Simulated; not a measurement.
`F[SiH](Cl)C[SiH3]` + `CO[SiH](O)Cl` → `O[Si@@H](Cl)O[Si@H](F)Cl` + `CC[SiH3]`  (redistribution)

Calculated with an electronic-structure code (gas phase, PBE0-D4/def2-TZVP geometries, no zero-point term in ΔE). CBS: MP2 limit from def2 TZ/QZ plus the TZ coupled-cluster correction, frozen cores. DFT in def2-TZVPP. B3LYP here is the variant with VWN-RPA as its local correlation; programs differ in this. Each species was taken in one conformer, which may not be the lowest.

```tsv
level	ΔE (kcal/mol)	difference from CCSD(T)/CBS
PBE-D4	-35.2	3.6
r2SCAN-D4	-37.8	1.0
PBE0-D4	-36.7	2.1
B2PLYP	-38.2	0.6
B3LYP	-37.2	1.6
MP2/def2-TZVPP	-39.5	-0.7
SCS-MP2/def2-TZVPP	-39.2	-0.4
HF/def2-QZVPP	-40.7	-1.9
HF/CBS(def2)	-40.7	-1.9
CCSD/CBS(def2)	-39.3	-0.5
CCSD(T)/CBS	-38.8	0
```

Largest T1 diagnostic among the species: 0.011.

In def2-TZVPP, CCSD(T) changes the Hartree–Fock value by +1.8 kcal/mol (the triples alone add +0.4 kcal/mol) and MP2 changes it by +0.8 kcal/mol. The D4 term adds −1.0 kcal/mol with B3LYP and −0.6 kcal/mol with PBE0; it sums over pairs of atoms, weighted by their polarisabilities, and B3LYP, whose exchange is more repulsive, gets the larger term. From PBE to PBE0 (25 % exact exchange), in def2-TZVPP and without D4, ΔE moves by −1.5 kcal/mol.

CCSD(T)/CBS has its own doubt, a few kJ/mol and more with outer-core shells, so smaller differences from it don't rank the levels.

Wall-clock times of runs on species here (10 to 11 atoms): PBE-D4/def2-TZVPP single point (4 runs), 2.5 to 3.1 s each on 2 to 4 threads, plus one NVIDIA H100 GPU for one of the runs; PBE0-D4/def2-TZVP vibrational analysis, 1.7 min on 2 threads. They ran on AMD EPYC 7R13 or Arm Neoverse V1 (where recorded). Some hosts and some GPUs were shared, so the times are rough. The program was a development build.
